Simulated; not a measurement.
Reactions of C2H8ClNSi, SMILES `CCN[SiH2]Cl`.

Computed with an electronic-structure code on PBE0-D4/def2-TZVP structures; ΔE is electronic, products minus reactants. CCSD(T)/CBS adds triple-zeta CCSD(T) − MP2 to the extrapolated MP2 energy (def2 sets, frozen cores). This one scheme is used for every species. DFT in def2-TZVPP. B3LYP here is the variant with VWN-RPA as its local correlation; programs differ in this. Elements past krypton have def2 core potentials. For Br, I, Sn outer-core shells are correlated without core-valence functions, which leaves a few kJ/mol of doubt a bond. Scalar relativity is left out up to krypton. Each species was taken in one conformer, which may not be the lowest.

| reaction | CCSD(T)/CBS(def2) (kJ/mol) |
| --- | --- |
| `CCN[SiH2]Cl` + `O[SiH](O)S` → `O[SiH](O)S[SiH2]Cl` + `CCN` | ? |
| `CCN[SiH2]Cl` + `N[SiH2]N` → `N[SiH2]N[SiH2]Cl` + `CCN` | -5 |
| `CCN[SiH2]Cl` + `C[SiH2]C` → `C[SiH](C)[SiH2]Cl` + `CCN` | 69 |
| `CCN[SiH2]Cl` + `C=C` → `C=CCN[SiH2]Cl` + CH₄ | -16 |
| `CCN[SiH2]Cl` + HBr → `Cl[SiH2]Br` + `CCN` | ? |
| `CCN[SiH2]Cl` + `C=CCCl` → `C=CC(C)Cl` + `CN[SiH2]Cl` | -4 |
| `CCN[SiH2]Cl` + `CI` → `Cl[SiH2]CI` + `CCN` | 66 |
| `CCN[SiH2]Cl` + `[OH][SnH]([OH])[Cl]` → `C[O][SnH]([OH])[Cl]` + `CN[SiH2]Cl` | ? |
| `CCN[SiH2]Cl` + `NC[SiH3]` → `NC[SiH2][SiH2]Cl` + `CCN` | 70 |

Question: Fill in the missing values. (An estimate is asked.)

Answer: Computed: `CCN[SiH2]Cl` + `O[SiH](O)S` → `O[SiH](O)S[SiH2]Cl` + `CCN`: -1.5 kJ/mol; `CCN[SiH2]Cl` + HBr → `Cl[SiH2]Br` + `CCN`: -24.4 kJ/mol; `CCN[SiH2]Cl` + `[OH][SnH]([OH])[Cl]` → `C[O][SnH]([OH])[Cl]` + `CN[SiH2]Cl`: +68.6 kJ/mol.

Largest T1 diagnostic: 0.013, for `[OH][SnH]([OH])[Cl]`.

Wall-clock times of runs on species here (2 to 14 atoms): PBE0-D4/def2-TZVPP single point (22 runs), 0.25 to 17 s each on 2 to 4 threads, plus one NVIDIA H100 GPU for 2 of the runs; PBE0-D4/def2-TZVP vibrational analysis (17 runs), 1.7 s to 3 min each on 2 to 4 threads, plus one NVIDIA H100 GPU for one of the runs. They ran on various AMD EPYC, Arm Neoverse and Intel Xeon processors (where recorded). Some hosts and some GPUs were shared with other jobs. The program was a development build.
